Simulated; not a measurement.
Energy difference 2 R1 → P1 + P2, each structure at its B3LYP-D3(BJ)/def2-TZVP stationary point, reached from a drawn start (curvature not checked).
P1: I4Ti (SMILES [I][Ti]([I])([I])[I]), charge 0, multiplicity 1.
R1, I3Ti (SMILES [I][Ti]([I])[I]) (charge 0, multiplicity 2):
```xyz
4

Ti     0.000     0.000    -0.001
I      2.565    -0.010    -0.009
I     -1.274     2.226    -0.002
I     -1.291    -2.216     0.011
```
P2, I2Ti (SMILES [I][Ti][I]) (charge 0, multiplicity 3):
```xyz
3

Ti     0.00001     0.00001    -0.00241
I      2.61397    -0.00430     0.01199
I     -2.61398     0.00429    -0.00958
```

P less R. No zero-point or thermal terms; singlets are restricted closed shells; open shells are unrestricted; no spin–orbit coupling. The spin states of the d-block species are the ones drawn and need not be the lowest.

Cores are frozen in the correlated methods. In cc and def2 sets filled d and f shells under p-block atoms count as core.

Programs: an electronic-structure code (Gaussian orbitals). All values are computed, each at the level named. Elements past Kr take the def2 small-core potentials, without spin–orbit coupling.

Question: What reaction energy does MP2/def2-SVP give?

Answer: -14.2 kcal/mol

Question: Give the reaction energy at the level HF/def2-TZVPP.

Answer: 33.4 kcal/mol

Question: Estimate the reaction energy that CCSD(T)/def2-TZVPP returns for this input.

Answer: 8.6 kcal/mol

The program is a code for electronic structure.
